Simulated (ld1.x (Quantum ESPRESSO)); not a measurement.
U (Z = 92): what ld1.x (Quantum ESPRESSO) 7.5 does with a changed input

Command:

```bash
ld1.x < U.in > U.out
```

Input:

```
&input
   title='U', zed=92., rel=0, dft='PBESOL', iswitch=3, rmax=20.0,
   config='[Rn] 5f2.5 6d1.5 7s2 7p0',
   nld=4, rlderiv=4.30, eminld=-5.0, emaxld=5.0, deld=0.02
 /
 &inputp
   pseudotype=3, tm=.true., lloc=-2, rcloc=2.95,
   nlcc=.true., new_core_ps=.true.,
   which_augfun='PSQ', rmatch_augfun=1.60,
   file_pseudopw='U.UPF', file_wfcaegen='ae.wfc', file_wfcncgen='nc.wfc', file_beta='beta', file_chi='chi', file_wfcusgen='us.wfc'
 /
8
6S  1  0   2.00   0.00  2.10  2.40  0.0
7S  2  0   2.00   0.00  2.10  2.40  0.0
6P  2  1   6.00   0.00  2.40  2.60  0.0
7P  3  1   0.00   0.00  2.40  2.60  0.0
6D  3  2   1.50   0.00  3.55  3.95  0.0
6D  3  2   0.00   0.10  3.55  3.95  0.0
5F  4  3   2.50   0.00  1.55  1.70  0.0
5F  4  3   0.00  -0.25  1.55  1.70  0.0
 &test
   configts(1)='5f2.5 6s2 6p6 6d1.5 7s2 7p0'
 /
```

This is an input that runs to its end, with one change: mesh end rmax=20.0.

How does the run end?

The program runs through. The occupied levels of the test differ from the all-electron ones by at most 0.00000 Ry (unchanged input: 0.00000 Ry).

```
     4 3     5F   1( 2.50)       -0.86390       -0.86390        0.00000
     1 0     6S   1( 2.00)       -2.73644       -2.73644        0.00000
     2 1     6P   1( 6.00)       -1.71482       -1.71482        0.00000
     3 2     6D   1( 1.50)       -0.31217       -0.31217        0.00000
     2 0     7S   1( 2.00)       -0.26195       -0.26195        0.00000
     3 1     7P   1( 0.00)       -0.10578       -0.10578        0.00000

     eps = 5.6E-15  iter =  1

     Etot =  -51326.156287 Ry,  -25663.078144 Ha, -698327.931625 eV
     Etotps =  -180.159295 Ry,     -90.079647 Ha,   -2451.192078 eV

     Ekin =      36.354242 Ry,      18.177121 Ha,     494.624659 eV
     Encl =    -179.372542 Ry,     -89.686271 Ha,   -2440.487763 eV
     Ehrt =      84.643778 Ry,      42.321889 Ha,    1151.637274 eV
     Ecxc =     -97.167275 Ry,     -48.583637 Ha,   -1322.028124 eV
     (Ecc =     -79.108888 Ry,     -39.554444 Ha,   -1076.331252 eV)
     Epseu=     -24.617498 Ry,     -12.308749 Ha,    -334.938124 eV

     ---------------------- End of pseudopotential test ----------------------
```

Timing: of two timed runs behind this, the shorter took 0.83 s of wall time and the longer 5.6 s, on one thread (processor not recorded).
